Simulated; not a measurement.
Frontier orbitals of C3H3CuO2, SMILES `C1=C[O][Cu-][O+]=C1`.

The species carries charge 0 and has multiplicity 1. For Cu the d shell is correlated and the shells below it are frozen. Scalar relativity is left out up to krypton. All single points use the PBE0-D4/def2-TZVP geometry. Basis def2-TZVPP.

```tsv
functional	HOMO (eV)	LUMO (eV)	gap (eV)
PBE	-4.64	-2.53	2.11
r2SCAN	-4.70	-2.21	2.49
PBE0	-6.26	-1.48	4.78
r2SCANh	-5.36	-1.85	3.51
r2SCAN0	-6.37	-1.31	5.06
BHLYP	-7.75	-0.70	7.05
ωB97M-V	-8.77	0.05	8.82
HF	-9.07	1.11	10.18
```

From PBE to PBE0 the HOMO moves by −1.62 eV and the LUMO by +1.05 eV, and with ωB97M-V by −4.14 and +2.58 eV, so the gap grows from 2.10 to 8.82 eV with exact exchange. A positive LUMO is unbound and depends on the basis.

Wall-clock time of a run on this molecule: PBE0-D4/def2-TZVP vibrational analysis, 3.8 min. It ran on 4 threads of Arm Neoverse V1. Shared host; development build.
